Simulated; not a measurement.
Results at the PBE0-D4/def2-TZVP geometry: HOMO–LUMO gap (B3LYP/def2-TZVPP) 7.41 eV; zero-point energy (PBE0-D4/def2-TZVP) 131.8 kJ/mol; HOMO energy (PBE0/def2-TZVPP) -8.59 eV.

(1) Which molecule gave them?
A. `CC1CO1`
B. `F/C=C/C(F)(F)F`
C. `FC1CCOC1`
D. `FC1(F)CC1(F)F`

## Answers

(1) B. The others give `CC1CO1`: 8.76, 225.2, -7.79; `FC1(F)CC1(F)F`: 9.09, 131.4, -8.65; `FC1CCOC1`: 8.05, 287.4, -7.43.

B3LYP here is the variant with VWN-RPA as its local correlation; programs differ in this.

Wall times of runs on species here: PBE0-D4/def2-TZVP vibrational analysis (4 runs), 76 s to 4.8 min each. They ran on 2 to 4 threads of AMD EPYC 7R43 or Arm Neoverse V1 (where recorded), plus one NVIDIA H100 GPU for one of the runs. Some shared hosts and GPUs; development build.
